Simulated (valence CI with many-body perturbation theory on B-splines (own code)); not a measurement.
Values are calculated unless marked as measured or tabulated.
# Hyperfine factors and g values of Rg⁴⁵⁺

Level of theory: valence CI with perturbative core correlation (CI+MBPT): six valence electrons over a frozen Dirac-Fock core [Kr] 4d10 4f14, radial functions for each j: 9 s, 9 p, 8 d, 6 f, 3 g, 1 h, with the one-electron correlation potential Σ1, the two-electron term Σ2, the three-electron term Σ3, Breit, model QED; selected CI, second order for the rest, scaled by the run's own slope (own B-spline code, finite nucleus).

No measured spectrum was set against this ion. As an estimate, large intervals hold to a few tenths of a per cent, small ones and those within an open d or f shell to about a per cent. The list stops below the first excitations out of the core. The start configuration was taken from a lighter ion of the sequence.

A/g_I is the dipole constant over the nuclear g factor μ/I (μ in nuclear magnetons, uniformly magnetised nucleus), B/Q the quadrupole constant per barn. Both hold the static response of the core; the bare values leave it out. Large factors of s and p1/2 electrons are usually good to 5 to 10 %; those of open d and f shells near neutrality can be off by tens of per cent, and small factors of p3/2, d and f electrons come from cancelling terms and can be off by a factor of two or in sign, in half-filled shells by more. B is blank for J = 1/2, where it vanishes, and for nearly pure S terms. Energies count from the lowest level. Levels with J = 0 are left out.

Levels are named by their leading jj configuration (3d3/2^4 stands for four electrons in 3d with j = 3/2), which in mixed levels can hold well under half, so a name can repeat and another be missing.

```tsv
Level	E (cm⁻¹)	g	A/g_I (MHz)	A/g_I bare	B/Q (MHz/b)	B/Q bare
(5s^2 5p1/2^2 5p3/2^2) J=2	0	1.334	73300	68000	11900	11400
(5s^2 5p1/2^2 5p3/2 5d3/2) J=2	1328700	1.049	57500	53600	-3020	-3030
(5s^2 5p1/2^2 5p3/2 5d3/2) J=1	1355200	1.100	53300	49300	-86800	-82400
(5s^2 5p1/2^2 5p3/2 5d3/2) J=3	1357200	1.085	56100	52200	210000	199000
(5s^2 5p1/2^2 5p3/2 5d5/2) J=4	1673100	1.251	34300	31900	206000	195000
(5s^2 5p1/2^2 5p3/2 5d5/2) J=2	1705600	1.231	21000	19700	-124000	-119000
(5s^2 5p1/2^2 5p3/2 5d5/2) J=3	1774700	1.215	30100	28200	-12300	-13100
(5s^2 5p1/2^2 5p3/2 5d5/2) J=1	1800500	1.062	-36800	-33700	25600	23900
(5s^2 5p1/2 5p3/2^3) J=1	1996800	1.497	-491000	-478000	-94800	-90900
(5s^2 5p1/2 5p3/2^3) J=2	2024600	1.157	638000	615000	-201000	-193000
(5s^2 5p1/2^2 5d3/2^2) J=2	2679300	0.774	40400	38100	588	432
```

Timing: the calculation behind this took 7.7 min (wall time) on one thread of Intel Xeon at 2.3 GHz. The host was shared with other jobs.
